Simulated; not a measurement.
Mulliken charges of `C=CSBO` from PBE/def2-TZVPP (PBE0-D4/def2-TZVP geometry).

```
atom   x (Å)   y (Å)   z (Å)  charge (e)
  C1  -0.625  -0.280  -1.503      -0.211
  C2  -0.615  -1.225  -0.572      -0.051
  S3  -0.013  -1.188   1.079      -0.106
  B4   0.678   0.426   1.458       0.101
  O5   0.725   1.465   0.591      -0.220
  H6  -1.049  -0.506  -2.475       0.099
  H7  -0.228   0.710  -1.339       0.101
  H8  -1.028  -2.206  -0.789       0.098
  H9   1.106   0.510   2.575      -0.011
 H10   1.132   2.245   0.976       0.199
```

Question: By hand: the dipole of these point charges (1 e Å = 4.8032 D).

Answer: Σ q r = (0.059, 0.215, -0.043) e Å, of length 0.227 e Å = 1.09 D.

Question: How does the dipole of the full density compare? (Estimate.)

Answer: the program gave: (0.094, 0.324, -0.049) e Å, 1.64 D; the point charges give 0.66 times that, at 3° from its direction.

Point charges leave out the atoms' own dipoles, such as those of lone pairs, and Mulliken's split depends on the basis, so the two needn't agree.

Wall-clock times of runs on this molecule (10 atoms): PBE0-D4/def2-TZVPP single point, 2.6 s; PBE0-D4/def2-TZVP relaxation, 24 s. They ran on 4 threads of Arm Neoverse V1. The hosts were shared with other jobs. The program was a development build.
